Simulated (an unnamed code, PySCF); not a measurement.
B(Cl)(OH)2(NH3) (BClH5NO2), SMILES N.OB(O)Cl (of its parts, which are bonded in the computed structure), neutral, multiplicity 1. Atoms are numbered in the order given.

```xyz
10

B     -0.2007    -0.6037     0.0852
Cl    -0.1205     1.2965     0.2874
O      0.0499    -1.2497     1.3108
H      0.2462    -0.6050     1.9951
O     -1.2734    -1.0822    -0.6817
H     -2.0321    -1.2376    -0.1130
N      1.0759    -0.8676    -0.9283
H      1.2391    -1.8734    -1.0017
H      1.9169    -0.4055    -0.5835
H      0.8510    -0.4977    -1.8527
```

Coordinates come from a PBE0-D3(BJ)/def2-SVP optimisation. Other conformers were not sampled.

Two levels are set side by side: PBE-D3(BJ)/def2-SVP (unnamed code) and PBE0-D3(BJ)/def2-SVP (unnamed code). Each level has its own optimised geometry; the coordinates shown are those of the second. Frequencies come from the Hessian of PySCF at each geometry. Differences are taken from unrounded values.

```
quantity                            PBE0-D3(BJ)
----------------------------------  -----------
mean bond length (Å)                      1.262
bond B1–Cl2 (Å)                           1.913
bond B1–O3 (Å)                            1.408
bond B1–O5 (Å)                            1.403
bond B1–N7 (Å)                            1.651
bond O3–H4 (Å)                            0.960
bond O5–H6 (Å)                            0.961
bond N7–H8 (Å)                            1.022
bond N7–H9 (Å)                            1.020
bond N7–H10 (Å)                           1.021
highest harmonic wavenumber (cm⁻¹)         3940
mean harmonic wavenumber (cm⁻¹)            1372
zero-point energy (kcal/mol)              47.07
```

### Question
What does PBE-D3(BJ) give, and how far is it from PBE0-D3(BJ)? (Estimate from the structure and the level; the computed values follow.)

### Answer

```tsv
quantity	PBE-D3(BJ)	PBE-D3(BJ) minus PBE0-D3(BJ)
mean bond length (Å)	1.274	0.012
bond B1–Cl2 (Å)	1.929	0.017
bond B1–O3 (Å)	1.418	0.010
bond B1–O5 (Å)	1.413	0.010
bond B1–N7 (Å)	1.671	0.020
bond O3–H4 (Å)	0.972	0.012
bond O5–H6 (Å)	0.972	0.011
bond N7–H8 (Å)	1.031	0.009
bond N7–H9 (Å)	1.029	0.009
bond N7–H10 (Å)	1.030	0.009
highest harmonic wavenumber (cm⁻¹)	3775	-165
mean harmonic wavenumber (cm⁻¹)	1320	-52
zero-point energy (kcal/mol)	45.30	-1.77
```

GGA bonds tend to be longer and softer than those of functionals with exact exchange. Differences between two approximate levels are no errors against the true value.
